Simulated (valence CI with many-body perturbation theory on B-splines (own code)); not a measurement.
**E1 line list for Mc CII**

Method: configuration interaction combined with many-body perturbation theory (CI+MBPT): four valence electrons over a frozen Dirac-Fock core [Ne], radial functions for each j: 11 s, 11 p, 10 d, 8 f, 5 g, 2 h, with the one-electron correlation potential Σ1, the two-electron term Σ2, the three-electron term Σ3, Breit, model QED; selected CI, second order for the rest, scaled by the run's own slope (own B-spline code, finite nucleus).

No measured spectrum was set against this ion. As an estimate, large intervals hold to a few tenths of a per cent, small ones and those within an open d or f shell to about a per cent. Among the levels kept, up to 1100 cm⁻¹ of a level comes from second order outside the variational space, and about a tenth of that is noise between levels of different J, which matters for small intervals. The start configuration was taken from a lighter ion of the sequence.

Lines 101 to 150 of 556 in falling wavelength, among levels below 12066 eV, chosen from the strongest by gf and those to the six lowest levels. Wavelengths and rates use the calculated energies. Electric multipoles are in the length gauge, E1 and E2 with the static RPA response of the core. Weak lines are less certain than strong ones. Lines between different terms over intervals too small for the method are left out, as are lines whose strength nearly cancels. Where a level lies close to another of its J and parity, the split of strength between their lines is uncertain. The highest levels of a list are the least certain.

Levels are named by their leading jj configuration (3d3/2^4 stands for four electrons in 3d with j = 3/2), which in mixed levels can hold well under half, so a name can repeat and another be missing. Letters in brackets count levels of one name in rising energy.

| λ vac (nm) | Upper | Lower | A (s⁻¹) | log gf | Branch % |
| --- | --- | --- | --- | --- | --- |
| 1.194 | (3s 3p1/2 3d3/2 3d5/2) J=2 [c] | (3s 3p1/2 3p3/2 3d3/2) J=1 [c] | 2.27e+12 | -0.62 | 1.0 |
| 1.192 | (3s 3p1/2 3p3/2 3d5/2) J=1 [c] | (3s 3p1/2 3p3/2^2) J=1 [a] | 2.66e+12 | -0.77 | 10.6 |
| 1.192 | (3s 3p1/2 3d3/2 3d5/2) J=5 | (3s 3p1/2 3p3/2 3d3/2) J=4 | 3.72e+12 | -0.06 | 95.7 |
| 1.192 | (3s 3p1/2 3d3/2 3d5/2) J=4 [a] | (3s 3p1/2 3p3/2 3d3/2) J=3 [a] | 2.45e+12 | -0.33 | 16.5 |
| 1.191 | (3p1/2^2 3p3/2 3d5/2) J=3 | (3p1/2^2 3p3/2^2) J=2 | 4.66e+12 | -0.16 | 14.5 |
| 1.191 | (3s 3p1/2 3d3/2 3d5/2) J=3 [a] | (3s 3p1/2 3p3/2 3d3/2) J=2 [a] | 3.26e+12 | -0.31 | 64.2 |
| 1.191 | (3s 3p3/2^2 3d5/2) J=2 [c] | (3s 3p3/2^3) J=1 | 7.19e+12 | -0.12 | 1.9 |
| 1.190 | (3p1/2^2 3d3/2 3d5/2) J=4 | (3s 3p1/2 3d3/2^2) J=3 | 1.71e+12 | -0.49 | 38.7 |
| 1.190 | (3s 3p1/2 3d5/2^2) J=2 [a] | (3s 3p1/2 3p3/2 3d5/2) J=3 [a] | 1.07e+12 | -0.95 | 12.3 |
| 1.190 | (3s^2 3d3/2 3d5/2) J=1 | (3s^2 3p3/2 3d3/2) J=0 | 2.09e+12 | -0.88 | 0.6 |
| 1.189 | (3s 3p1/2 3p3/2 3d5/2) J=3 [a] | (3s 3p1/2 3p3/2^2) J=2 [a] | 5.42e+12 | -0.09 | 79.5 |
| 1.189 | (3s^2 3d3/2 3d5/2) J=1 | (3s^2 3p3/2 3d3/2) J=1 | 1.91e+12 | -0.92 | 0.5 |
| 1.188 | (3s 3p1/2 3p3/2 3d5/2) J=2 [c] | (3s 3p1/2 3p3/2^2) J=2 [b] | 1.26e+12 | -0.88 | 2.8 |
| 1.187 | (3s 3p1/2 3p3/2 3d5/2) J=1 [b] | (3s 3p1/2 3p3/2^2) J=0 | 2.33e+12 | -0.83 | 3.6 |
| 1.186 | (3s 3p1/2 3p3/2 3d5/2) J=3 [d] | (3s 3p1/2 3p3/2^2) J=2 [b] | 4.48e+12 | -0.18 | 2.8 |
| 1.185 | (3s 3p1/2 3d3/2 3d5/2) J=1 [a] | (3s 3p1/2 3p3/2 3d3/2) J=1 [a] | 1.85e+12 | -0.93 | 36.3 |
| 1.184 | (3s 3p1/2 3d3/2 3d5/2) J=2 [a] | (3s 3p1/2 3p3/2 3d3/2) J=2 [a] | 1.57e+12 | -0.78 | 11.1 |
| 1.183 | (3s^2 3p3/2 3d5/2) J=3 | (3s^2 3p3/2^2) J=2 | 6.94e+12 | 0.01 | 94.9 |
| 1.183 | (3s 3p1/2 3d3/2 3d5/2) J=4 [b] | (3s 3p1/2 3p3/2 3d3/2) J=4 | 5.73e+11 | -0.97 | 3.4 |
| 1.182 | (3s 3p1/2 3d5/2^2) J=1 [b] | (3s 3p1/2 3p3/2 3d5/2) J=1 [c] | 2.35e+12 | -0.83 | 20.1 |
| 1.181 | (3p1/2^2 3d5/2^2) J=2 | (3p1/2^2 3p3/2 3d5/2) J=2 | 3.26e+12 | -0.47 | 38.7 |
| 1.181 | (3s 3p1/2 3d3/2 3d5/2) J=1 [a] | (3s 3p1/2 3p3/2 3d3/2) J=0 | 2.14e+12 | -0.87 | 42.0 |
| 1.179 | (3s^2 3d5/2^2) J=0 | (3s^2 3p3/2 3d5/2) J=1 | 9.30e+12 | -0.71 | 95.8 |
| 1.179 | (3s 3p1/2 3d3/2 3d5/2) J=4 [c] | (3s 3p1/2 3p3/2 3d3/2) J=3 [c] | 2.79e+12 | -0.28 | 0.8 |
| 1.179 | (3s 3p1/2 3d5/2^2) J=1 [b] | (3s 3p1/2 3p3/2 3d5/2) J=2 [c] | 1.71e+12 | -0.97 | 14.6 |
| 1.178 | (3s^2 3d3/2 3d5/2) J=4 | (3s^2 3p3/2 3d3/2) J=3 | 3.87e+12 | -0.14 | 1.2 |
| 1.178 | (3s 3p1/2 3d5/2^2) J=3 [a] | (3s 3p1/2 3p3/2 3d5/2) J=3 [b] | 4.13e+12 | -0.22 | 50.0 |
| 1.177 | (3s 3p1/2 3p3/2 3d5/2) J=4 [c] | (3s 3p1/2 3p3/2^2) J=3 | 3.35e+12 | -0.20 | 4.1 |
| 1.176 | (3s 3p1/2 3d5/2^2) J=2 [b] | (3s 3p1/2 3p3/2 3d5/2) J=2 [b] | 2.52e+12 | -0.58 | 23.9 |
| 1.176 | (3p1/2^2 3d5/2^2) J=0 | (3p1/2^2 3p3/2 3d5/2) J=1 | 5.98e+12 | -0.91 | 53.2 |
| 1.173 | (3s^2 3d5/2^2) J=2 | (3s^2 3p3/2 3d5/2) J=2 | 5.41e+12 | -0.25 | 62.4 |
| 1.172 | (3s^2 3d5/2^2) J=4 | (3s^2 3p3/2 3d5/2) J=4 | 2.18e+12 | -0.39 | 27.2 |
| 1.172 | (3s 3p1/2 3d5/2^2) J=2 [a] | (3s 3p1/2 3p3/2 3d5/2) J=2 [a] | 4.91e+12 | -0.30 | 56.5 |
| 1.172 | (3p1/2^2 3d3/2 3d5/2) J=3 | (3s 3p1/2 3d3/2^2) J=2 [a] | 1.16e+12 | -0.78 | 27.4 |
| 1.172 | (3s 3p3/2^2 3d5/2) J=3 [c] | (3s 3p3/2^3) J=2 | 5.22e+12 | -0.12 | 1.5 |
| 1.171 | (3s 3p1/2 3d5/2^2) J=5 | (3s 3p1/2 3p3/2 3d5/2) J=5 | 2.00e+12 | -0.34 | 27.9 |
| 1.170 | (3p1/2^2 3d5/2^2) J=4 | (3p1/2^2 3p3/2 3d5/2) J=4 | 1.28e+12 | -0.63 | 16.8 |
| 1.165 | (3s 3p1/2 3d5/2^2) J=1 [a] | (3s 3p1/2 3p3/2 3d5/2) J=1 [a] | 2.06e+12 | -0.90 | 19.1 |
| 1.164 | (3s 3p1/2 3d3/2 3d5/2) J=4 [c] | (3s 3p1/2 3p3/2 3d3/2) J=3 [b] | 8.45e+11 | -0.81 | 0.2 |
| 1.163 | (3s 3p1/2^2 3d5/2) J=2 | (3s 3p1/2^2 3p3/2) J=2 | 4.99e+11 | -1.30 | 12.1 |
| 1.162 | (3s 3p1/2 3d5/2^2) J=4 [a] | (3s 3p1/2 3p3/2 3d5/2) J=4 [a] | 2.12e+12 | -0.41 | 25.4 |
| 0.8110 | (3s 3p1/2^2 4p3/2) J=1 | (3s 3p1/2^2 4s) J=0 | 2.89e+13 | -0.07 | 15.4 |
| 0.8057 | (3s^2 3p1/2 4d3/2) J=1 | (3s^2 3p1/2 4p1/2) J=0 | 2.75e+13 | -0.10 | 4.2 |
| 0.8008 | (3s 3p1/2^2 4p3/2) J=2 | (3s 3p1/2^2 4s) J=1 | 4.30e+13 | 0.32 | 27.8 |
| 0.7999 | (3s^2 3p1/2 4p3/2) J=1 | (3s^2 3p1/2 4s) J=1 | 1.56e+13 | -0.35 | 12.1 |
| 0.7994 | (3s^2 3p1/2 4p3/2) J=2 | (3s^2 3p1/2 4s) J=1 | 4.49e+13 | 0.33 | 35.0 |
| 0.7980 | (3s^2 3p1/2 4p3/2) J=1 | (3s^2 3p1/2 4s) J=0 | 3.06e+13 | -0.06 | 23.9 |
| 0.7944 | (3s 3p1/2^2 4p3/2) J=1 | (3s 3p1/2^2 4s) J=1 | 1.57e+13 | -0.35 | 8.4 |
| 0.7922 | (3s 3p1/2^2 4d3/2) J=2 | (3s 3p1/2^2 4p1/2) J=1 | 3.89e+13 | 0.26 | 11.0 |
| 0.7902 | (3s 3p1/2^2 4d3/2) J=1 | (3s 3p1/2^2 4p1/2) J=1 | 1.50e+13 | -0.37 | 7.9 |

Run time: the run behind this took 3.9 min (wall time) on one thread of Arm Neoverse N1. The host was shared with other jobs.
